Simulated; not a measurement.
`[SiH3][SiH2]Cl` + `O[SiH2]OCS` → `O[SiH2]O[SiH2]Cl` + `[SiH3]CS`  (redistribution)

Program: an electronic-structure code. Geometries: PBE0-D4/def2-TZVP. ΔE: electronic, gas phase. CCSD(T)/CBS adds triple-zeta CCSD(T) − MP2 to the extrapolated MP2 energy (def2 sets, frozen cores). DFT in def2-TZVPP. B3LYP here is the variant with VWN-RPA as its local correlation; programs differ in this. Each species was taken in one conformer, which may not be the lowest.

```tsv
level	ΔE (kJ/mol)	difference from CCSD(T)/CBS
r2SCAN-D4	-184.3	12.8
PBE0-D4	-174.4	22.7
B3LYP-D4	-186.5	10.6
ωB97X-V	-185.5	11.6
PBE	-161.2	35.9
r2SCAN	-184.2	12.9
PBE0	-174.1	23.0
B3LYP	-185.7	11.4
SCS-MP2/def2-TZVPP	-205.6	-8.5
CCSD(T)/def2-TZVPP	-193.5	3.6
CCSD(T)/CBS	-197.1	0
```

Largest T1 diagnostic among the species: 0.012.

From PBE to PBE0 (25 % exact exchange), in def2-TZVPP and without D4, ΔE moves by −12.9 kJ/mol. In def2-TZVPP, CCSD(T) changes the Hartree–Fock value by +17.8 kJ/mol (the triples alone add +3.9 kJ/mol) and MP2 changes it by +4.1 kJ/mol.

CCSD(T)/CBS has its own doubt, a few kJ/mol and more with outer-core shells, so smaller differences from it don't rank the levels.

Wall-clock times of runs on species here (8 to 11 atoms): PBE0-D4/def2-TZVPP single point (4 runs), 2.5 to 3.5 s each; CCSD(T)/def2-TZVPP single point (4 runs), 23 s to 3.1 min each. They ran on 2 to 4 threads of Arm Neoverse V1 or Arm Neoverse V2 (where recorded). Some hosts were shared with other jobs. The program was a development build.
